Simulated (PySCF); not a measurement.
H3Cl3GaN, triplet, at the geometry of the source list (a higher spin typed on purpose: for a closed-shell molecule this is an excited state) (in this run its highest filled SCF level lies above zero, so its values depend strongly on the basis, on diffuse functions most of all), atoms displaced at random by about 0.03 Å a coordinate; R2SCAN/STO-3G, gradient by finite differences in PySCF.

Input for PySCF:
```python
from pyscf import gto, scf, dft

mol = gto.Mole()
mol.atom = '''
    Ga   -0.04660289    0.79224138    0.88393167
    Cl    2.01528088    1.21392917    1.03167559
    Cl   -0.93942218   -0.43869813    2.28432036
    Cl   -1.31999926    2.19624444   -0.04763050
    N     0.04471461   -0.70178794   -0.80817165
    H    -0.65123071   -0.55961932   -1.49400513
    H    -0.07831797   -1.73314258   -0.44620025
    H     0.97233713   -0.67954362   -1.26284177
'''
mol.basis = 'sto-3g'
mol.spin = 2
mol.verbose = 4
mol.build()

mf = dft.UKS(mol)
mf.xc = 'r2scan'
mf.conv_tol = 1e-11
mf.kernel()
scan, done = mf.as_scanner(), []
scan.scf_summary = {}
def energy(d):
    c = mol.atom_coords()
    c[7, 1] += d
    e = scan(mol.set_geom_(c, unit='Bohr', inplace=False))
    done.append(scan.converged)
    return e
h = 1e-4
fd = (energy(h) - energy(-h)) / (2 * h)
print('dE/dx =', fd)
```

It wrote (shortened):

```
PySCF version 2.14.0

[INPUT] verbose = 4
[INPUT] num. atoms = 8
[INPUT] num. electrons = 92
[INPUT] charge = 0
[INPUT] spin (= nelec alpha-beta = 2S) = 2
[INPUT] symmetry False subgroup None
[INPUT] Mole.unit = angstrom
[INPUT] Symbol           X                Y                Z      unit          X                Y                Z       unit  Magmom
[...]
nuclear repulsion = 686.328735500177
number of shells = 29
number of NR pGTOs = 159
number of NR cGTOs = 53
basis = sto-3g
ecp = {}

******** <class 'pyscf.dft.uks.UKS'> ********
method = UKS
initial guess = minao
damping factor = 0
level_shift factor = 0
DIIS = <class 'pyscf.scf.diis.CDIIS'>
diis_start_cycle = 1
diis_space = 8
diis_damp = 0
SCF conv_tol = 1e-11
SCF conv_tol_grad = None
SCF max_cycles = 50
direct_scf = True
direct_scf_tol = 1e-13
number electrons alpha = 47  beta = 45
XC library pyscf.dft.libxc version 7.1.2
    S. Lehtola, C. Steigemann, M. J. T. Oliveira, and M. A. L. Marques,  SoftwareX 7, 1–5 (2018)
XC functionals = r2scan
    J. W. Furness, A. D. Kaplan, J. Ning, J. P. Perdew, and J. Sun,  J. Phys. Chem. Lett. 11, 8208–8215 (2020)
    J. W. Furness, A. D. Kaplan, J. Ning, J. P. Perdew, and J. Sun,  J. Phys. Chem. Lett. 11, 9248–9248 (2020)
    J. W. Furness, A. D. Kaplan, J. Ning, J. P. Perdew, and J. Sun,  J. Phys. Chem. Lett. 11, 8208–8215 (2020)
    J. W. Furness, A. D. Kaplan, J. Ning, J. P. Perdew, and J. Sun,  J. Phys. Chem. Lett. 11, 9248–9248 (2020)
radial grids:
    Treutler-Ahlrichs [JCP 102, 346 (1995); DOI:10.1063/1.469408] (M4) radial grids

becke partition: Becke, JCP 88, 2547 (1988); DOI:10.1063/1.454033
pruning grids: <function nwchem_prune>
grids dens level: 3
symmetrized grids: False
atomic radii adjust function: <function treutler_atomic_radii_adjust>
small_rho_cutoff = 0
Set gradient conv threshold to 3.16228e-06
tot grids = 120872
init E= -3321.18634671446

cycle= 1 E= -3323.63527732819  delta_E= -2.45  |g|= 0.21  |ddm|= 3.18

cycle= 2 E= -3323.55959197732  delta_E= 0.0757  |g|= 0.35  |ddm|= 3.73

cycle= 3 E= -3323.66994134334  delta_E= -0.11  |g|= 0.182  |ddm|= 3.28

cycle= 4 E= -3323.52279643268  delta_E= 0.147  |g|= 0.401  |ddm|= 2.08

cycle= 5 E= -3323.66724637443  delta_E= -0.144  |g|= 0.232  |ddm|= 0.885

cycle= 6 E= -3323.64387953395  delta_E= 0.0234  |g|= 0.278  |ddm|= 0.53

cycle= 7 E= -3323.66205898906  delta_E= -0.0182  |g|= 0.246  |ddm|= 0.238

cycle= 8 E= -3323.65722350726  delta_E= 0.00484  |g|= 0.255  |ddm|= 0.133

[...]
converged SCF energy = -3323.72263535434  <S^2> = 2.0020102  2S+1 = 3.0013398
converged SCF energy = -3323.72263562104  <S^2> = 2.0020102  2S+1 = 3.0013398
[...]
   6 H     -0.651230710000  -0.559619320000  -1.494005130000 AA   -1.230647685806  -1.057527248815  -2.823260524395 Bohr
   7 H     -0.078317970000  -1.733142580000  -0.446200250000 AA   -0.147999513932  -3.275164811022  -0.843196269212 Bohr
   8 H      0.972337130000  -0.679596537721  -1.262841770000 AA    1.837450876446  -1.284251331496  -2.386425083961 Bohr

******** <class 'pyscf.scf.hf.UKS_Scanner'> ********
method = UKS_Scanner
initial guess = minao
damping factor = 0
level_shift factor = 0
DIIS = <class 'pyscf.scf.diis.CDIIS'>
diis_start_cycle = 1
diis_space = 8
diis_damp = 0
SCF conv_tol = 1e-11
SCF conv_tol_grad = None
SCF max_cycles = 50
direct_scf = True
direct_scf_tol = 1e-13
number electrons alpha = 47  beta = 45
XC library pyscf.dft.libxc version 7.1.2
    S. Lehtola, C. Steigemann, M. J. T. Oliveira, and M. A. L. Marques,  SoftwareX 7, 1–5 (2018)
XC functionals = r2scan
    J. W. Furness, A. D. Kaplan, J. Ning, J. P. Perdew, and J. Sun,  J. Phys. Chem. Lett. 11, 8208–8215 (2020)
    J. W. Furness, A. D. Kaplan, J. Ning, J. P. Perdew, and J. Sun,  J. Phys. Chem. Lett. 11, 9248–9248 (2020)
    J. W. Furness, A. D. Kaplan, J. Ning, J. P. Perdew, and J. Sun,  J. Phys. Chem. Lett. 11, 8208–8215 (2020)
    J. W. Furness, A. D. Kaplan, J. Ning, J. P. Perdew, and J. Sun,  J. Phys. Chem. Lett. 11, 9248–9248 (2020)
radial grids:
    Treutler-Ahlrichs [JCP 102, 346 (1995); DOI:10.1063/1.469408] (M4) radial grids

becke partition: Becke, JCP 88, 2547 (1988); DOI:10.1063/1.454033
pruning grids: <function nwchem_prune>
grids dens level: 3
symmetrized grids: False
atomic radii adjust function: <function treutler_atomic_radii_adjust>
small_rho_cutoff = 0
Set gradient conv threshold to 3.16228e-06
tot grids = 120872
init E= -3323.72263397851

cycle= 1 E= -3323.72263508721  delta_E= -1.11e-06  |g|= 5.51e-06  |ddm|= 0.000114

cycle= 2 E= -3323.72263508707  delta_E= 1.44e-10  |g|= 1.21e-05  |ddm|= 0.000169

cycle= 3 E= -3323.72263508729  delta_E= -2.17e-10  |g|= 1.17e-06  |ddm|= 0.000109

cycle= 4 E= -3323.72263508728  delta_E= 1.09e-11  |g|= 8.49e-07  |ddm|= 1.17e-05

cycle= 5 E= -3323.7226350873  delta_E= -2.73e-11  |g|= 8.98e-07  |ddm|= 6.39e-06

cycle= 6 E= -3323.7226350873  delta_E=    0  |g|= 6.11e-07  |ddm|= 5.98e-06

Extra cycle  E= -3323.7226350873  delta_E= 9.09e-13  |g|= 1.12e-06  |ddm|= 1.16e-05
converged SCF energy = -3323.7226350873  <S^2> = 2.0020102  2S+1 = 3.0013398
dE/dx = -0.0026686893761507235
```
